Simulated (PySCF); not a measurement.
**How methods differ on the ionisation energy of Lr⁹¹⁺**

Lr⁹¹⁺ [Ne] 3s2 (1S) → Lr⁹²⁺ [Ne] 3s1 (2S), as a difference of total energies. Computed with PySCF 2.14 in an even-tempered Gaussian basis (16 s from 38 bohr⁻², ratio 2.5; 13 p from 49 bohr⁻², ratio 2.5; 4 d from 180 bohr⁻², ratio 2.7; 4 f from 260 bohr⁻², ratio 2.7), with scalar relativity by spin-free X2C-1e. Correlated levels: outer shells: 1s2 frozen; virtual orbitals above 40 to 60 times the deepest correlated orbital energy dropped. The calculations carry no spin-orbit coupling.

| method | ionisation energy (eV) |
| --- | --- |
| UHF | 16062.2 |
| LDA | 16068.2 |
| PBE | 16078.6 |
| PBE0 | 16074.8 |
| r2SCAN | 16062.4 |
| MN15 | 16080.6 |
| MP2 (outer shells) | 16065.1 |

Q: Estimate what M06-L gives.

A: 16060.0 eV, closest to UHF among the rows shown.

Q: Estimate what SCS-MP2 (outer shells) gives.

A: 16065.3 eV, closest to MP2 (outer shells) among the rows shown.

Breit and QED terms and the two-electron picture change are absent.

For comparison: 16000 ± 300 eV (theoretical estimate listed by NIST; NIST Atomic Spectra Database, ionization energies).
